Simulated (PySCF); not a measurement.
Here is a job for PySCF.
```python
from pyscf import gto, scf, dft

mol = gto.M(
    atom='''
O     0.00331424   -0.00072523    1.15085558
C    -0.00480857    1.10916172    0.26448605
C     0.00618756   -1.05863609    0.30308132
C    -0.00715679    0.81484723   -1.06555540
C     0.00039392   -0.64547339   -0.98975849
H    -0.00807905    2.06158188    0.79005941
H     0.01244746   -2.04160206    0.76339482
H     0.00142101   -1.33357490   -1.83381975
''',
    basis='def2-sv(p)',
    charge=-1,
    verbose=4,
)

mf = dft.RKS(mol)
mf.xc = 'm062x'
mf.kernel()
```

Problem. What total energy does PySCF with M062X/def2-SV(P) give?

Solution. -229.0916 Eh

Problem. What HOMO-LUMO gap does M062X/def2-SV(P) give?

Solution. 7.75 eV. This is an anion in a basis without diffuse functions: the LUMO lies at +0.27 Eh, so it is unbound, and the gap would shrink with diffuse functions.

Problem. What is the computed Mulliken (on the basis functions themselves) charges in atom order (M062X/def2-SV(P))?

Solution. O1 -0.34, C2 -0.14, C3 0.01, C4 -0.28, C5 -0.26, H6 0.00, H7 0.01, H8 0.00
